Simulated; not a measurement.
Two isomers of C5H8O2: A = `C=CC(=O)OCC`, B = `CC(=O)CC(C)=O`.

Program: an electronic-structure code. Geometries: PBE0-D4/def2-TZVP. ΔE: electronic, gas phase. CBS: MP2 limit from def2 TZ/QZ plus the TZ coupled-cluster correction, frozen cores. Functionals use def2-TZVPP. B3LYP here is the variant with VWN-RPA as its local correlation; programs differ in this. One conformer a species, not always the lowest.

A:

Z-matrix (Å, degrees):
```
C
C 1 1.509
O 1 1.433 2 111.4
H 1 1.091 2 111.1 3 -121.5
H 1 1.091 2 111.4 3 116.3
H 2 1.092 1 110.8 3 -56.6
H 2 1.091 1 110.7 3 64.5
H 2 1.093 1 109.7 3 -176.1
C 3 1.340 1 116.3 2 -84.3
C 9 1.479 3 110.5 1 179.5
O 9 1.204 3 124.1 1 -0.7
C 10 1.325 9 120.6 3 179.7
H 10 1.084 9 117.0 3 -0.3
H 12 1.084 10 120.1 9 0.0
H 12 1.083 10 121.6 9 -180.0
```

B:

Z-matrix (Å, degrees):
```
C
C 1 1.498
H 1 1.094 2 109.8
H 1 1.094 2 109.3 3 -116.7
H 1 1.088 2 110.5 3 122.5
O 2 1.205 1 123.4 3 -129.5
C 2 1.523 1 115.8 3 48.2
C 7 1.523 2 107.1 1 -89.0
H 7 1.090 2 111.0 1 28.9
H 7 1.090 2 108.2 1 151.3
C 8 1.498 7 115.8 2 -88.4
O 8 1.205 7 120.7 2 89.4
H 11 1.094 8 109.8 7 47.9
H 11 1.094 8 109.2 7 -68.8
H 11 1.088 8 110.4 7 170.5
```

Q: Which isomer does CCSD(T)/CBS put lower? Give the gap. (Estimate.)

A: The calculation gave: B, by 24.6 kJ/mol.

Q: Give E(B) − E(A) in kJ/mol with B2PLYP, r2SCAN-D4, CCSD/def2-TZVPP, B3LYP, PBE0-D4, CCSD(T)/def2-TZVPP, HF/def2-TZVPP. (Estimate.)

A: The calculation gave: B2PLYP -24.2, r2SCAN-D4 -28.4, CCSD/def2-TZVPP -25.9, B3LYP -22.2, PBE0-D4 -30.2, CCSD(T)/def2-TZVPP -25.0, HF/def2-TZVPP -22.2. None reverses the order clearly.

Largest T1 diagnostic: 0.015.

The D4 term adds −3.1 kJ/mol with B3LYP and −1.8 kJ/mol with PBE0; it sums over pairs of atoms, weighted by their polarisabilities, and B3LYP, whose exchange is more repulsive, gets the larger term.

Wall times of runs on species here (15 atoms): PBE0-D4/def2-TZVPP single point (2 runs), 2.4 to 2.9 s each; r2SCAN-D4/def2-TZVPP single point (2 runs), 4 s each; CCSD(T)/def2-TZVPP single point (2 runs), 8.5 s each; PBE0-D4/def2-TZVP relaxation (2 runs), 16 to 18 s each. They ran on one NVIDIA H100 GPU, with 2 threads of AMD EPYC 7R13. The hosts and some GPUs were shared with other jobs. The program was a development build.
